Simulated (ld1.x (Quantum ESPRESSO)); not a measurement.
neptunium (Np), TM: configuration errors across variants

```json
{
 "Element": "Np (Z = 93)",
 "Generator": "ld1.x (Quantum ESPRESSO) 7.5",
 "Type": "norm-conserving Troullier–Martins (Kleinman–Bylander form)",
 "Functional": "PBEsol",
 "Relativity": "scalar-relativistic",
 "Frozen core": "[Xe] 4f14 5d10 6s2",
 "Valence charge": "13",
 "Reference configuration": "5f4 6p6 6d2 7s1 7p0",
 "Partial waves": "7s (bound): rc 2.75 bohr; 6p (bound): rc 2.45 bohr; 6d (bound): rc 3.85 bohr; 5f (bound): rc 1.65 bohr",
 "Local potential": "all-electron potential smoothed inside 3.30 bohr (lloc = -2)",
 "Core correction": "none"
}
```

All-electron excitation energies from the reference (eV): (1) 5f4 6p6 6d1 7s2 7p0 -2.119; (2) 5f4 6p6 6d1 7s1 7p0 4.736; (3) 5f4 6p6 6d1 7s0 7p0 16.973; (4) 5f4 6p6 6d1.5 7s1.5 7p0 -1.076; (5) 5f4 6p6 6d0 7s2 7p1 -0.522; (6) 5f5 6p6 6d1 7s0 7p0 5.205; (7) 5f4 6p5 6d1 7s2 7p0 26.339.

Errors AE − PS in meV (a dash: test not solved or not reliable):

| change | (1) | (2) | (3) | (4) | (5) | (6) | (7) | bound ghosts |
| --- | --- | --- | --- | --- | --- | --- | --- | --- |
| base | +0.9 | +6.8 | -14 | +0.8 | -111 | -237 | +53 | none |
| wave 5f (bound): rc 1.65 bohr becomes 5f (bound): rc 1.36 bohr | +0.9 | +6.7 | -14 | +0.8 | -112 | -250 | +53 | none |
| wave 5f (bound): rc 1.65 bohr becomes 5f (bound): rc 1.58 bohr | +0.9 | +6.8 | -14 | +0.8 | -111 | -239 | +53 | none |
| wave 5f (bound): rc 1.65 bohr becomes 5f (bound): rc 1.86 bohr | +1.0 | +7.0 | -14 | +0.9 | -111 | -216 | +54 | none |
| wave 5f (bound): rc 1.65 bohr becomes 5f (bound): rc 2.24 bohr | +1.3 | +7.6 | -13 | +0.9 | -108 | -148 | +52 | none |
| wave 5f (bound): rc 1.65 bohr becomes 5f (bound): rc 2.50 bohr | +1.5 | +8.1 | -12 | +1.0 | -107 | -90 | +49 | none |

(1) Give the same row for: wave 5f (bound): rc 1.65 bohr becomes 5f (bound): rc 1.18 bohr.

Results:

(1) +0.9, +6.7, -15, +0.8, -112, -254, +53; bound ghosts: none.

Time and hardware: 7 timed runs behind this took 3.8 s of wall time each, on one thread (processor not recorded).
